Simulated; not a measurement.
Reactions of `C[SiH2]S[SiH3]`.

Isolated molecules relaxed with PBE0-D4/def2-TZVP; ΔE leaves out vibrations. CCSD(T)/CBS adds triple-zeta CCSD(T) − MP2 to the extrapolated MP2 energy (def2 sets, frozen cores). This one scheme is used for every species, atoms too. Functionals use def2-TZVPP. No spin–orbit coupling; open shells (•) take unrestricted orbitals. Spin–orbit coupling would lower the free atoms: a little for Cl. Elements past krypton have def2 core potentials. Bonds to Br, Te are less sure, by a few kJ/mol each and by 10 to 20 or more in all where they break to atoms, as the def2 sets lack core-valence functions. Scalar relativity is left out up to krypton. Each species was taken in one conformer, which may not be the lowest.

```csv
reaction,PBE0-D4 (kJ/mol),ωB97X-V (kJ/mol)
`C[SiH2]S[SiH3]` + H₂Te → `C[SiH2][TeH]` + `[SiH3]S`,4,7
`C[SiH2]S[SiH3]` + `[SiH3]S` → `[SiH3]S[SiH2]S[SiH3]` + CH₄,-82,-75
`C[SiH2]S[SiH3]` + `CNC` → `C[SiH2]N(C)C` + `[SiH3]S`,27,20
`C[SiH2]S[SiH3]` + Cl• → `C[SiH2]S[SiH2]`• + HCl,-64,-46
`C[SiH2]S[SiH3]` + `[CH3]`• → `C[SiH2]S[SiH2]`• + CH₄,-84,-74
`C[SiH2]S[SiH3]` + H• → `C[SiH2]S[SiH2]`• + H₂,-62,-54
`C[SiH2]S[SiH3]` + `BCB(N)[SiH3]` → `BC[SiH2]S[SiH3]` + `CB(N)[SiH3]`,-4,-1
`C[SiH2]S[SiH3]` + HBr → `C[SiH2]Br` + `[SiH3]S`,-29,-33
```

**Question.** Give the CCSD(T)/CBS values in the same order. (Estimate.)

**Answer.** The calculation gave: 3, -79, 21, -52, -73, -62, -2, -32 kJ/mol.

Largest T1 diagnostic: 0.014, for `C[SiH2]S[SiH2]`•.

Wall-clock times of runs on species here (2 to 16 atoms): PBE0-D4/def2-TZVPP single point (17 runs), 0.05 to 13 s each on 2 to 4 threads, plus one NVIDIA H100 GPU for 2 of the runs; PBE0-D4/def2-TZVP vibrational analysis (15 runs), 0.15 s to 3.9 min each on 2 to 4 threads, plus one NVIDIA H100 GPU for 2 of the runs. They ran on various AMD EPYC, Arm Neoverse and Intel Xeon processors (where recorded). Some hosts and some GPUs were shared, so the times are rough. The program was a development build.
